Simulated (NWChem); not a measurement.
```csv
,SMILES,formula,geometry optimised at
A,[OH][Ge][Br],"GeHOBr, singlet",PBE0/def2-SVP
B,[O]=[Ge],"GeO, singlet",PBE0/def2-SVP
C,[OH][GeH],"GeH2O, singlet",PBE0/def2-SVP
D,[OH][Ge][I],"GeHOI, singlet",PBE0/def2-SVP
```

Problem. Rank by vertical ionisation energy (ΔSCF), lowest first, as NWChem gives it at B3LYP/def2-SVP; def2 core potentials past Kr. Flexible species stand in one conformer each, which need not be the lowest.

Solution. D (9.23 eV), C (9.49 eV), A (9.70 eV), B (11.07 eV)
